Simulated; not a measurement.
Total energies of Cu(py)(NH2) (C5H7CuN2) from the program at HSE06-D4/def2-TZVP, gas phase (1 Eh = 27.2114 eV = 2625.5 kJ/mol). The reference geometry is relaxed at B3LYP-D4/def2-SVP.

```xyz
15

Cu   -1.379   -1.525    0.663
N    -0.140   -0.198    0.052
C     1.045   -0.020    0.671
C     1.970    0.935    0.260
C     1.667    1.744   -0.837
C     0.441    1.561   -1.481
C    -0.431    0.585   -1.008
H     1.247   -0.670    1.525
H     2.915    1.037    0.796
H     2.373    2.502   -1.185
H     0.156    2.167   -2.343
H    -1.398    0.413   -1.484
N    -2.511   -2.864    1.176
H    -2.462   -3.044    2.183
H    -3.493   -2.623    1.010
```

| state | geometry | energy (Eh) |
| --- | --- | --- |
| charge 0 singlet | reference | -1944.29119 |
| charge 1 doublet | reference | -1944.04184 |
| free Cu atom (doublet) | – | -1640.24142 |
| free N atom (quartet) | – | -54.54099 |
| free C atom (triplet) | – | -37.80300 |
| free H atom (doublet) | – | -0.50075 |

HSE06 is defined as in plane-wave codes, on full-range PBE exchange.

**Question.** Work out the vertical ionisation energy to the doublet.

**Answer.** E(charge 1 doublet) − E(charge 0 singlet) = -1944.04184 − (-1944.29119) = 0.24935 Eh = 6.79 eV. For comparison, −ε of the highest occupied level is 4.43 eV at this level, 2.36 eV less.

**Question.** What is the binding energy per atom against free atoms?

**Answer.** Atoms: 1 × (-1640.24142) + 2 × (-54.54099) + 5 × (-37.80300) + 7 × (-0.50075) = -1941.84365 Eh. Binding: -1941.84365 − (-1944.29119) = 2.44754 Eh = 66.60 eV, or 4.44 eV for each of 15 atoms (no zero-point energy, no counterpoise term).

The restricted singlet is unstable towards broken spin symmetry in Hartree–Fock (as tested in another run); at HSE06-D4/def2-TZVP this wasn't settled.

Run times: of two timed runs behind this (inputs of 15 atoms), the shorter needed 11 s of wall time and the longer 15 s, on one NVIDIA H100 GPU, with 2 threads of AMD EPYC 7R13. Launch command: `dft run in.yaml --threads 2 --pin off --events-out ev --progress --plain --max-ram 32768MiB --backend cuda --devices 0, --max-vram 18GiB`. The hosts and some GPUs were shared with other jobs. The program was a development build.
